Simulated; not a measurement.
`ClC[CH2][InH2]` + NH₃ → `[NH2][InH2]` + `CCCl` at 298.15 K and 1 bar (ligand exchange at the In–C bond).

Isolated molecules relaxed with PBE0-D4/def2-TZVP; ΔE leaves out vibrations. CCSD(T)/CBS is the MP2 limit (def2-TZVPP, def2-QZVPP) plus CCSD(T) − MP2 in def2-TZVPP, frozen cores. This one scheme is used for every species. def2 core potentials past Kr. For In outer-core shells are correlated without core-valence functions, which leaves a few kJ/mol of doubt a bond. One conformer a species, not always the lowest. Close contacts that the SMILES don't draw, and that count in the energies: In···Cl 2.94 Å in `ClC[CH2][InH2]`.

```
         species  CCSD(T)/CBS energy (Eh)  H − E (kJ/mol)  S (J/(mol·K))
`ClC[CH2][InH2]`               -729.28053           197.6          347.2
             NH₃                -56.50880           100.5          192.4
   `[NH2][InH2]`               -246.90424           110.5          281.1
          `CCCl`               -538.89655           188.1          274.6
```

H − E and S are ideal-gas, rigid-rotor, harmonic terms from PBE0-D4/def2-TZVP, for one conformer and one mirror image of each species. 1 Eh = 2625.50 kJ/mol, R = 8.31446 J/(mol·K).

**Question.** By hand: ΔE, ΔH, ΔS and ΔG.

**Answer.** ΔE = (-246.90424) + (-538.89655) − (-729.28053) − (-56.50880) = -0.01146 Eh = -30.1 kJ/mol. Δ(H − E) = 110.5 + 188.1 − 197.6 − 100.5 = 0.5, so ΔH = -29.6 kJ/mol. ΔS = 281.1 + 274.6 − 347.2 − 192.4 = 16.1 J/(mol·K). ΔG = -29.6 − 298.15 × (16.1)/1000 = -34.4 kJ/mol.

**Question.** By hand: the equilibrium constant, and the temperature at which ΔG would vanish if ΔH and ΔS stayed fixed.

**Answer.** log₁₀ K = −ΔG/(RT ln 10) = 6.0. ΔH and −TΔS have one sign here, so there is no such temperature.

ΔH outweighs TΔS. A doubt of 5 kJ/mol in ΔE shifts log₁₀ K by 0.9 here. Other conformers and mirror images would add mixing entropy, several J/(mol·K) or more a flexible species. These are equilibria of isolated gas molecules and say nothing of rates. Largest T1 diagnostic: 0.016 (customary marks: 0.02 for closed shells, 0.045 for open ones).

Wall-clock times of runs on species here (4 to 10 atoms): PBE0-D4/def2-TZVPP single point (4 runs), 0.46 to 3.2 s each on 2 to 4 threads; PBE0-D4/def2-TZVP relaxation (4 runs), 2.4 to 30 s each on 2 to 4 threads; CCSD(T)/def2-QZVPP single point, 10 s on 2 threads; MP2/def2-QZVPP single point (3 runs), 8 to 37 s each on 2 to 4 threads; CCSD(T)/def2-TZVPP single point (4 runs), 1.6 s to 3 min each on 2 to 4 threads; PBE0-D4/def2-TZVP vibrational analysis (4 runs), 7.5 s to 2.5 min each on 2 to 4 threads. They ran on AMD EPYC 7R13 or Arm Neoverse V1 (where recorded). Some hosts were shared with other jobs. The program was a development build.
